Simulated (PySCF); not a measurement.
C3H7O, charge -1, singlet, at a GFN2-xTB geometry (a state made from the parent by changing its charge) (in this run its highest filled SCF level lies above zero, so its values depend strongly on the basis, on diffuse functions most of all); PBE0/STO-3G run with PySCF.

Here is a job for PySCF.
```python
from pyscf import gto, scf, dft

mol = gto.M(
    atom='''
C    -1.12756485   -0.86254640   -0.00779438
C    -0.07437412    0.29509857   -0.23654507
C     1.33993498   -0.41286726   -0.22263065
O    -0.18679928    1.30115493    0.57799842
H    -0.98941245   -1.28728552    0.98628130
H    -1.02648925   -1.65506640   -0.75421189
H    -2.13317199   -0.44792335   -0.06537123
H    -0.22350034    0.57876120   -1.35559147
H     1.52767070   -0.82857028    0.76712799
H     1.39943842   -1.21296341   -0.96542862
H     2.11188314    0.32569888   -0.43497280
''',
    basis='sto-3g',
    charge=-1,
    verbose=4,
)

mf = dft.RKS(mol)
mf.xc = 'pbe0'
mf.kernel()
```

The log (banner, timings and long lists left out):

```
PySCF version 2.14.0

[INPUT] verbose = 4
[INPUT] num. atoms = 11
[INPUT] num. electrons = 34
[INPUT] charge = -1
[INPUT] spin (= nelec alpha-beta = 2S) = 0
[INPUT] symmetry False subgroup None
[INPUT] Mole.unit = angstrom
[INPUT] Symbol           X                Y                Z      unit          X                Y                Z       unit  Magmom
[INPUT]  1 C     -1.127564850000  -0.862546400000  -0.007794380000 AA   -2.130788754186  -1.629976465730  -0.014729243511 Bohr   0.0
[INPUT]  2 C     -0.074374120000   0.295098570000  -0.236545070000 AA   -0.140546717556   0.557655477051  -0.447005398416 Bohr   0.0
[INPUT]  3 C      1.339934980000  -0.412867260000  -0.222630650000 AA    2.532110136925  -0.780206047200  -0.420710955434 Bohr   0.0
[INPUT]  4 O     -0.186799280000   1.301154930000   0.577998420000 AA   -0.352999479466   2.458826463328   1.092258714231 Bohr   0.0
[INPUT]  5 H     -0.989412450000  -1.287285520000   0.986281300000 AA   -1.869718554735  -2.432617076918   1.863801538780 Bohr   0.0
[INPUT]  6 H     -1.026489250000  -1.655066400000  -0.754211890000 AA   -1.939783552310  -3.127622213970  -1.425253911991 Bohr   0.0
[INPUT]  7 H     -2.133171990000  -0.447923350000  -0.065371230000 AA   -4.031110837693  -0.846452456298  -0.123533721126 Bohr   0.0
[INPUT]  8 H     -0.223500340000   0.578761200000  -1.355591470000 AA   -0.422354431347   1.093700159525  -2.561696615097 Bohr   0.0
[INPUT]  9 H      1.527670700000  -0.828570280000   0.767127990000 AA    2.886879231523  -1.565770904154   1.449661803588 Bohr   0.0
[INPUT] 10 H      1.399438420000  -1.212963410000  -0.965428620000 AA    2.644555341994  -2.292168644019  -1.824395684617 Bohr   0.0
[INPUT] 11 H      2.111883140000   0.325698880000  -0.434972800000 AA    3.990880741686   0.615481682278  -0.821979463635 Bohr   0.0

nuclear repulsion = 125.542207333443
number of shells = 19
number of NR pGTOs = 81
number of NR cGTOs = 27
basis = sto-3g
ecp = {}

******** <class 'pyscf.dft.rks.RKS'> ********
method = RKS
initial guess = minao
damping factor = 0
level_shift factor = 0
DIIS = <class 'pyscf.scf.diis.CDIIS'>
diis_start_cycle = 1
diis_space = 8
diis_damp = 0
SCF conv_tol = 1e-09
SCF conv_tol_grad = None
SCF max_cycles = 50
direct_scf = True
direct_scf_tol = 1e-13
XC library pyscf.dft.libxc version 7.1.2
    S. Lehtola, C. Steigemann, M. J. T. Oliveira, and M. A. L. Marques,  SoftwareX 7, 1–5 (2018)
XC functionals = pbe0
    C. Adamo and V. Barone,  J. Chem. Phys. 110, 6158 (1999)
    M. Ernzerhof and G. E. Scuseria,  J. Chem. Phys. 110, 5029 (1999)
radial grids:
    Treutler-Ahlrichs [JCP 102, 346 (1995); DOI:10.1063/1.469408] (M4) radial grids

becke partition: Becke, JCP 88, 2547 (1988); DOI:10.1063/1.454033
pruning grids: <function nwchem_prune>
grids dens level: 3
symmetrized grids: False
atomic radii adjust function: <function treutler_atomic_radii_adjust>
small_rho_cutoff = 0
Set gradient conv threshold to 3.16228e-05
Initial guess from minao.
tot grids = 125096
init E= -191.186686025961
  HOMO = -0.25621187499639  LUMO = 0.29134086621144  gap/eV = 14.89967
cycle= 1 E= -190.695208225309  delta_E= 0.491  |g|= 0.626  |ddm|= 3.91
  HOMO = 0.497173593604456  LUMO = 0.641613057216189  gap/eV = 3.93040
cycle= 2 E= -190.141131073018  delta_E= 0.554  |g|=  1.7  |ddm|=  3.5
  HOMO = 0.342148002726028  LUMO = 0.680064083424838  gap/eV = 9.19516
cycle= 3 E= -190.864718276889  delta_E= -0.724  |g|= 0.116  |ddm|= 2.33
  HOMO = 0.288601199628564  LUMO = 0.651961500144749  gap/eV = 9.88754
cycle= 4 E= -190.869035556221  delta_E= -0.00432  |g|= 0.0459  |ddm|= 0.234
  HOMO = 0.282607444747572  LUMO = 0.659774585990231  gap/eV = 10.26324
cycle= 5 E= -190.86968323192  delta_E= -0.000648  |g|= 0.00545  |ddm|= 0.0753
  HOMO = 0.284470681590617  LUMO = 0.659736495038034  gap/eV = 10.21150
cycle= 6 E= -190.869693359471  delta_E= -1.01e-05  |g|= 0.00147  |ddm|= 0.00867
  HOMO = 0.284780902382084  LUMO = 0.659652341496104  gap/eV = 10.20077
cycle= 7 E= -190.869693958596  delta_E= -5.99e-07  |g|= 0.000285  |ddm|= 0.00183
  HOMO = 0.284865918067205  LUMO = 0.659647437311881  gap/eV = 10.19832
cycle= 8 E= -190.869693984915  delta_E= -2.63e-08  |g|= 1.94e-05  |ddm|= 0.000436
  HOMO = 0.284873160826785  LUMO = 0.659645807844711  gap/eV = 10.19808
cycle= 9 E= -190.869693985052  delta_E= -1.37e-10  |g|= 1.19e-06  |ddm|= 3.88e-05
  HOMO = 0.284872425200945  LUMO = 0.659645932664165  gap/eV = 10.19811
Extra cycle  E= -190.869693985052  delta_E= 6.25e-13  |g|= 1.48e-06  |ddm|= 4.5e-06
converged SCF energy = -190.869693985052
```
